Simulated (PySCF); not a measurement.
Several orderings of computed values.

Species are written as SMILES; each is one conformer at its optimised geometry, gas phase, non-relativistic unless stated. Electronic properties by PySCF.

Dipoles, sizes and rotational constants follow the conformer. The torsions of the flexible species, by atom-mapped SMILES:
- `[CH3:1][O:2][C:3](=[O:4])[c:5]1[cH:6][cH:7][nH:8][n:9]1`: C1–O2–C3–O4 0°, O2–C3–C5–C6 180°
- `[CH3:1][O:2][C@@H:3]1[CH2:4][C@:5]1([C:6](=[O:7])[Cl:8])[C:9]([F:10])([F:11])[F:12]`: C1–O2–C3–C4 165°, C4–C5–C6–O7 -159°, C4–C5–C9–F10 98°
- `[CH3:1]/[CH:2]=[N:3]\[N:4]([CH2:5][CH3:6])[CH:7]([CH3:8])[CH3:9]`: C2–N3–N4–C5 6°, N3–N4–C5–C6 89°, N3–N4–C7–C8 64°
- `[CH3:1][NH:2][CH2:3][C@H:4]([NH2:5])[CH:6]1[CH2:7][CH2:8][CH2:9]1`: C1–N2–C3–C4 180°, N2–C3–C4–N5 -173°, C3–C4–C6–C7 175°, H–N5–C4–C3 -60°, H–N5–C4–C3 59°
- `[CH2:1]=[CH:2][P@:3]1(=[O:4])[CH:5]=[CH:6][C@H:7]([SiH3:8])[CH:9]=[CH:10]1`: C1–C2–P3–O4 0°
- `[CH:1]#[C:2][CH2:3][n:4]1[n:5][cH:6][c:7]([CH:8]=[CH2:9])[n:10]1`: C2–C3–N4–N5 89°, C6–C7–C8–C9 2°
- `[CH:1]1=[CH:2][CH:3]1[CH:4]1[CH2:5][CH2:6]1`: C2–C3–C4–C5 115°

The conformers of `CC1=CCCC1` aren't listed.

Question: Rank by dipole moment, highest first (PBE0/pcSseg-1 at GFN2-xTB geometries).
A. `C[Si](Cl)(Cl)Cl`
B. `O=C(c1cc[nH]n1)OC`
C. `C1=CCCC=C1`
D. `CO[C@@H]1C[C@]1(C(=O)Cl)C(F)(F)F`
E. `C1=CCC=CC1`

Answer: D (3.68 D), B (3.06 D), A (1.99 D), C (0.48 D), E (0.00 D).

Question: Rank by smallest rotational constant, highest first (GFN2-xTB).
A. `C/C=N\N(CC)C(C)C`
B. `C1=CCCC=C1`
C. `CNC[C@H](N)C1CCC1`
D. `c1[nH]nc(C(=O)OC)c1`
E. `CO[C@@H]1C[C@]1(C(=O)Cl)C(F)(F)F`
F. `[SiH3][C@H]1C=C[P@@](C=C1)(=O)C=C`

Answer: B (2.730 GHz), A (0.938 GHz), D (0.878 GHz), C (0.787 GHz), F (0.630 GHz), E (0.553 GHz).

Question: Rank by HOMO–LUMO gap, lowest first (PBE0/pcSseg-1 at GFN2-xTB geometries).
A. `C1=CC1C1CC1`
B. `C1C=CCCC=1`
C. `c1c(C(=O)OC)n[nH]c1`
D. `C[Si](Cl)(Cl)Cl`
E. `C#CCn1ncc(C=C)n1`
F. `C1=CCC=CC1`

Answer: B (5.51 eV), E (6.13 eV), C (6.90 eV), F (7.16 eV), A (7.33 eV), D (9.67 eV).

Question: Rank by HOMO energy, lowest first (PBE0/pcSseg-1 at GFN2-xTB geometries).
A. `n1(nc(cn1)C=C)CC#C`
B. `COC(=O)c1cc[nH]n1`
C. `Cl[Si](Cl)(C)Cl`
D. `CC1=CCCC1`
E. `C1C=CCC=C1`
F. `C=C[P@]1(=O)C=C[C@H]([SiH3])C=C1`
G. `CO[C@@H]1C[C@]1(C(=O)Cl)C(F)(F)F`
H. `C1=CCCC=C1`

Answer: C (-9.35 eV), G (-8.12 eV), B (-7.63 eV), F (-7.47 eV), A (-6.92 eV), E (-6.70 eV), D (-6.58 eV), H (-6.18 eV).

Cost: 11 timed runs behind this (PBE0/pcSseg-1 NMR shielding; inputs of 8 to 25 atoms) took 7.6 s to 2.3 min of wall time each (median 27 s), on one thread of various Arm Neoverse and Intel Xeon processors (where recorded). Some hosts were shared, so the times are rough.
